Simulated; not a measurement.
Results of a calculation; reference values are marked as such.
Kinetic energies: the exact non-interacting value of the Kohn-Sham orbitals and orbital-free approximations, as 100 (|E| - |E exact|)/|E exact|, negative where the magnitude is too small. Species: Cd+ [Kr] 4d10 5s1; P [Ne] 3s2 3p3; Rg [Rn] 5f14 6d10 7s1; Og [Rn] 5f14 6d10 7s2 7p6. Code: a radial shooting solver on a logarithmic mesh with Libxc functionals. Model: non-relativistic Kohn-Sham, LDA (Slater exchange, Perdew-Wang correlation), spin-polarised, spherical densities, point nucleus. Every spin shell is full or empty, so the densities are truly spherical. Functionals are evaluated on that one density, not self-consistently.

functional	Cd+	P	Rg	Og
exact (hartree)	5458.79	339.244	40060.0	46306.8
Thomas-Fermi	-5.35	-7.39	-4.14	-4.08
von Weizsacker	-57.93	-38.24	-68.33	-68.96
TF + vW	+36.72	+54.38	+27.53	+26.96
TF + vW/9	-0.68	-0.52	-0.62	-0.63
LC94	+0.07	+0.16	+0.04	+0.03
revAPBEK	+0.31	+0.66	+0.17	+0.15
Perdew 92	-0.67	-0.51	-0.62	-0.62
Pearson	-0.93	-1.61	-0.74	-0.74
LKT	+19.46	+31.24	+14.07	+13.74
PG1	+15.30	+25.34	+10.93	+10.67
DePristo-Kress	-0.09	+0.05	-0.20	-0.22
Ernzerhof	-0.40	+0.12	-0.45	-0.46

Time and hardware: 4 timed runs behind this took 0.16 to 0.46 s of wall time each, on one thread (processor not recorded).
